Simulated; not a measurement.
Consider the substitution at a C–N bond: `NC[SiH2]N` + HCl → `N[SiH2]CCl` + NH₃.

Isolated molecules relaxed with PBE0-D4/def2-TZVP; ΔE leaves out vibrations. CCSD(T)/CBS adds triple-zeta CCSD(T) − MP2 to the extrapolated MP2 energy (def2 sets, frozen cores). This one scheme is used for every species. Functionals use def2-TZVPP. B3LYP here is the variant with VWN-RPA as its local correlation; programs differ in this. Each species was taken in one conformer, which may not be the lowest.

`NC[SiH2]N`:

```xyz
12

N    -0.766    0.817   -1.226
C    -1.101    0.051   -0.024
Si    0.469   -0.197    0.977
N     1.569   -1.021   -0.054
H    -1.562    0.896   -1.846
H    -0.492    1.761   -0.980
H    -1.443   -0.943   -0.330
H    -1.901    0.486    0.593
H     0.229   -1.015    2.198
H     0.923    1.154    1.443
H     1.588   -0.705   -1.013
H     2.487   -1.284    0.264
```

HCl:

Cartesian coordinates in Å:
```
Cl 0.542 0.330 0.079
H -0.542 -0.330 -0.079
```

`N[SiH2]CCl`:

Cartesian coordinates in Å:
```
N 0.386 -0.302 1.633
Si 0.432 0.602 0.182
C -0.627 -0.084 -1.223
Cl -0.105 -1.761 -1.569
H 0.742 -1.244 1.651
H -0.378 -0.188 2.279
H 1.825 0.644 -0.327
H -0.073 1.968 0.486
H -1.687 -0.123 -0.968
H -0.514 0.489 -2.144
```

NH₃:

Z-matrix (Å, degrees):
```
N
H 1 1.013
H 1 1.013 2 107.1
H 1 1.013 2 107.1 3 -114.5
```

```tsv
level	ΔE (eV)
B3LYP-D4	-0.24
PBE	-0.24
SCS-MP2/def2-QZVPP	-0.26
CCSD/CBS(def2)	-0.24
```

What does CCSD(T)/CBS give? (Estimate.)

Computed: -0.25 eV. The listed levels differ from it by 0.01, 0.01, -0.01, 0.01 eV.

Largest T1 diagnostic among the species: 0.010.

CCSD(T)/CBS has its own doubt, a few kJ/mol and more with outer-core shells, so smaller differences from it don't rank the levels.

Wall times of runs on species here (2 to 12 atoms): PBE0-D4/def2-TZVPP single point (4 runs), 0.2 to 2.4 s each on 2 to 4 threads; CCSD(T)/def2-QZVPP single point (2 runs), 0.95 to 10 s each on 2 threads; PBE0-D4/def2-TZVP relaxation (4 runs), 0.65 to 23 s each on 2 to 4 threads; CCSD(T)/def2-TZVPP single point (4 runs), 0.25 to 90 s each on 2 to 4 threads. They ran on various AMD EPYC, Arm Neoverse and Intel Xeon processors (where recorded). Some hosts were shared, so the times are rough. The program was a development build.
